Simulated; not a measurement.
Species: U5+. Configuration: [Rn] 5f1 (the NIST ground configuration).

All-electron calculation, Dirac Kohn-Sham, PBE, spin-unpolarised, spherical densities, finite nucleus; open shells are shared between the two j in proportion to 2j + 1; Fermi nuclear charge, rms radius 5.8571 fm. Program: a radial shooting solver on a logarithmic mesh with Libxc functionals.

Energy parts (hartree):
| part | energy |
|---|---|
| total | -28060.5805 |
| kinetic | 34312.6002 |
| electron-nucleus | -72186.1533 |
| Hartree | 10289.4251 |
| exchange-correlation | -476.4525 |

Orbitals (lengths in bohr, moments of r in powers of bohr; r(max) is where P^2 peaks):
| orbital | occ. | eigenvalue (hartree) | r(max) | <1/r> | small-component weight |
|---|---|---|---|---|---|
| 1s1/2 | 2 | -4251.945 | 0.008131 | 122.4 | 1.27e-01 |
| 2s1/2 | 2 | -795.8614 | 0.04858 | 30.96 | 3.00e-02 |
| 2p1/2 | 2 | -768.3248 | 0.03464 | 30.95 | 3.02e-02 |
| 2p3/2 | 4 | -627.7022 | 0.04357 | 22.79 | 2.55e-02 |
| 3s1/2 | 2 | -202.4753 | 0.1371 | 11.27 | 1.03e-02 |
| 3p1/2 | 2 | -189.7679 | 0.1268 | 11.19 | 1.03e-02 |
| 3p3/2 | 4 | -157.3701 | 0.1446 | 9.030 | 8.89e-03 |
| 3d3/2 | 4 | -136.9349 | 0.1112 | 8.933 | 8.79e-03 |
| 3d5/2 | 6 | -130.3596 | 0.1159 | 8.498 | 8.44e-03 |
| 4s1/2 | 2 | -53.13556 | 0.3051 | 4.832 | 3.74e-03 |
| 4p1/2 | 2 | -47.37393 | 0.3009 | 4.725 | 3.64e-03 |
| 4p3/2 | 4 | -38.92605 | 0.3353 | 3.983 | 3.11e-03 |
| 4d3/2 | 4 | -29.66684 | 0.3231 | 3.803 | 2.90e-03 |
| 4d5/2 | 6 | -28.11231 | 0.3330 | 3.650 | 2.77e-03 |
| 4f5/2 | 6 | -15.94986 | 0.2834 | 3.383 | 2.43e-03 |
| 4f7/2 | 8 | -15.54473 | 0.2877 | 3.326 | 2.38e-03 |
| 5s1/2 | 2 | -13.39664 | 0.6343 | 2.145 | 1.20e-03 |
| 5p1/2 | 2 | -11.15174 | 0.6524 | 2.035 | 1.11e-03 |
| 5p3/2 | 4 | -9.14377 | 0.7237 | 1.763 | 9.31e-04 |
| 5d3/2 | 4 | -5.82756 | 0.7815 | 1.547 | 7.44e-04 |
| 5d5/2 | 6 | -5.52553 | 0.8046 | 1.491 | 7.06e-04 |
| 5f5/2 | 0.428571 | -2.03935 | 1.013 | 1.036 | 3.64e-04 |
| 5f7/2 | 0.571429 | -1.99987 | 1.030 | 1.017 | 3.53e-04 |
| 6s1/2 | 2 | -3.61845 | 1.330 | 0.9405 | 3.20e-04 |
| 6p1/2 | 2 | -2.92276 | 1.436 | 0.8520 | 2.69e-04 |
| 6p3/2 | 4 | -2.53035 | 1.600 | 0.7499 | 2.21e-04 |

The highest occupied level is 5f7/2 at -54.419 eV. The electron density at the nucleus is 6.135e+06 e/bohr^3. The density falls to 0.001 e/bohr^3 at r = 3.31 bohr. For comparison, the ionisation energy in NIST's Atomic Spectra Database is 62 eV (semi-empirical). In exact Kohn-Sham theory the highest level is minus the ionisation energy, but local and semilocal functionals leave it too shallow, through self-interaction and a potential that decays too fast; potentials with the right tail come closer.

Beside tabulated values, note that spin-unpolarised runs miss the spin-polarisation part of the exchange energy of open shells.

Timing: the run behind this took 0.22 s (wall time) on one thread (processor not recorded).
